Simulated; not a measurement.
Wavefunction ladder for `CC(C)[O][Zn][OH]`

```csv
atom,x (Å),y (Å),z (Å)
C1,-1.4108,-0.3261,0.5337
C2,-0.2455,0.6274,0.7288
C3,-0.0856,1.5640,-0.4550
O4,0.9460,-0.0655,1.0003
Zn5,1.6616,-1.2124,-0.1423
O6,2.5453,-2.2872,-1.2324
H7,-1.2601,-0.9277,-0.3725
H8,-1.4951,-1.0031,1.3860
H9,-2.3572,0.2091,0.4200
H10,-0.4482,1.2360,1.6222
H11,0.0877,0.9890,-1.3739
H12,-0.9793,2.1743,-0.6105
H13,0.7665,2.2287,-0.3016
H14,2.2746,-3.2065,-1.2030
```

The species carries charge 0 and has multiplicity 1. For Zn the d shell is correlated and the shells below it are frozen. Scalar relativity is left out up to krypton. The geometry is a stationary point of PBE0-D4/def2-TZVP. It is one conformer, not always the lowest. Frozen core, restricted reference, the Gaussian-basis code of the program.

| basis | HF (Eh) | MP2 corr. |
| --- | --- | --- |
| def2-SVP | -2045.36115 | -1.11336 |
| def2-TZVPP | -2045.92715 | -1.52152 |
| def2-QZVPP | -2045.98356 | -1.62981 |

(1) Estimate the CCSD correlation energy and the (T) correction in each basis where they were run (hartree).

Answers

(1) 
| basis | CCSD corr. | (T) |
| --- | --- | --- |
| def2-SVP | -1.13894 | -0.03059 |

Wall times of runs on this molecule (14 atoms): PBE0-D4/def2-SVP single point, 2 s; PBE0-D4/def2-TZVPP single point, 6.5 s; PBE0-D4/def2-QZVPP single point, 20 s; PBE0-D4/def2-TZVP relaxation, 2.9 min; PBE0-D4/def2-TZVP vibrational analysis, 6.2 min. They ran on 4 threads of Arm Neoverse V2. The hosts were shared, so the times are rough. The program was a development build.
